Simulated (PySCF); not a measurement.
All values below come from M06-2X/def2-TZVP // B3LYP-D3(BJ)/def2-TZVP run with PySCF. Gas-phase values, no solvent. One relaxed conformer stands for a flexible species; it need not be the lowest. Delta-SCF ions had no search for a lower state. 

Reference species (SMILES): `COC1CC1` (C–O–C–C torsion 83°) (neutral, multiplicity 1).

| Item | Result |
|---|---|
| HOMO–LUMO gap | 10.81 eV |
| vertical ionisation energy (Delta-SCF) | 9.62 eV |

Changed species: `C=CC1CC1` (C–C–C–C torsion 145°) (X = vinyl; the reference has X = methoxy).

Q: Give the shifts of the HOMO–LUMO gap and vertical ionisation energy (Delta-SCF).

A: the HOMO–LUMO gap drops by 1.50 eV, to 9.31 eV; the vertical ionisation energy (Delta-SCF) decreases by 0.57 eV, to 9.05 eV.
